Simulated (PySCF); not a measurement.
Calculation: PBE-D3(BJ)/def2-TZVP // PBE-D3(BJ)/def2-SVP run with PySCF. All species are isolated molecules in the gas phase. One relaxed conformer stands for a flexible species; it need not be the lowest. 

Reference species: [Mo(Cl)6] (neutral, multiplicity 1).

| Item | Value |
|---|---|
| LUMO | -6.29 eV |
| HOMO | -7.84 eV |

Changed species: [Mo(Cl)4(CH3)2] (2 of 6 Cl replaced by CH3; the reference has 0 of 6 Cl replaced by CH3).

### Question
Give the shifts of the LUMO and HOMO.

### Answer
the LUMO increases by 0.68 eV, to -5.61 eV; the HOMO increases by 0.72 eV, to -7.12 eV.
